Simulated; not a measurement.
Reaction (formal hydrolysis of a Ga–S bond): `[SiH3][CH2][GaH][SH]` + H₂O → `[OH][GaH][CH2][SiH3]` + H₂S

Computed with an electronic-structure code on PBE0-D4/def2-TZVP structures; ΔE is electronic, products minus reactants. CCSD(T)/CBS adds triple-zeta CCSD(T) − MP2 to the extrapolated MP2 energy (def2 sets, frozen cores). This one scheme is used for every species. Functionals use def2-TZVPP. For Ga outer-core shells are correlated without core-valence functions, which leaves a few kJ/mol of doubt a bond. Scalar relativity is left out up to krypton. One conformer a species, not always the lowest.

```tsv
level	ΔE (kJ/mol)	difference from CCSD(T)/CBS
PBE-D4	38.7	1.0
ωB97X-V	31.0	-6.7
PBE	35.3	-2.4
r2SCAN	34.3	-3.4
PBE0	39.6	1.9
MP2/def2-TZVPP	35.5	-2.2
CCSD/def2-TZVPP	31.8	-5.9
HF/def2-QZVPP	29.2	-8.5
SCS-MP2/def2-QZVPP	32.3	-5.4
CCSD/CBS(def2)	36.8	-0.9
CCSD(T)/CBS	37.7	0
```

Largest T1 diagnostic among the species: 0.014.

From PBE to PBE0 (25 % exact exchange), in def2-TZVPP and without D4, ΔE moves by +4.3 kJ/mol. The D4 term adds +5.6 kJ/mol with B3LYP and +3.2 kJ/mol with PBE0; it sums over pairs of atoms, weighted by their polarisabilities, and B3LYP, whose exchange is more repulsive, gets the larger term.

B3LYP here is the variant with VWN-RPA as its local correlation; programs differ in this.

CCSD(T)/CBS has its own doubt, a few kJ/mol and more with outer-core shells, so smaller differences from it don't rank the levels.

Wall times of runs on species here (3 to 11 atoms): PBE-D4/def2-TZVPP single point (4 runs), 0.2 to 2.8 s each; CCSD(T)/def2-TZVPP single point (4 runs), 0.3 s to 3.1 min each. They ran on 2 to 4 threads of Arm Neoverse V1 or Arm Neoverse V2 (where recorded). Some hosts were shared with other jobs. The program was a development build.
